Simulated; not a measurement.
Values are calculated unless marked as measured or tabulated.
Li, configuration [He] 2s1. Code: a radial shooting solver on a logarithmic mesh with Libxc functionals. Model: scalar-relativistic Kohn-Sham, BP86, spin-polarised, spherical densities, finite nucleus; open shells are filled with parallel spins first; Fermi nuclear charge, rms radius 2.444 fm.

Radial electron density D(r) = 4 pi r^2 rho(r):

```
   r/bohr * D(r) (the largest magnitude, 2.78, reaches the edge; | marks zero)
  0.01669 |*
  0.02055 |*
   0.0255 | *
   0.0314 |  *
  0.03897 |   *
  0.04798 |     *
  0.05955 |        *
  0.07332 |           *
  0.09099 |                *
    0.112 |                     *
   0.1379 |                            *
   0.1712 |                                    *
   0.2108 |                                           *
   0.2616 |                                                  *
   0.3221 |                                                      *
   0.3997 |                                                      *
   0.4922 |                                                 *
   0.6108 |                                        *
    0.752 |                             *
   0.9259 |                  *
    1.149 |         *
    1.415 |    *
    1.756 |   *
    2.162 |   *
    2.683 |    *
    3.304 |    *
      4.1 |   *
    5.048 |  *
    6.215 |*
    7.714 *
    9.498 *
    11.79 *
```

D(r) has 2 maxima, at r = 0.360, 3.05 bohr, and minima at 1.77 bohr, inside which lie 2.05 electrons.

Timing: the run behind this took 0.1 s on one thread (processor not recorded).
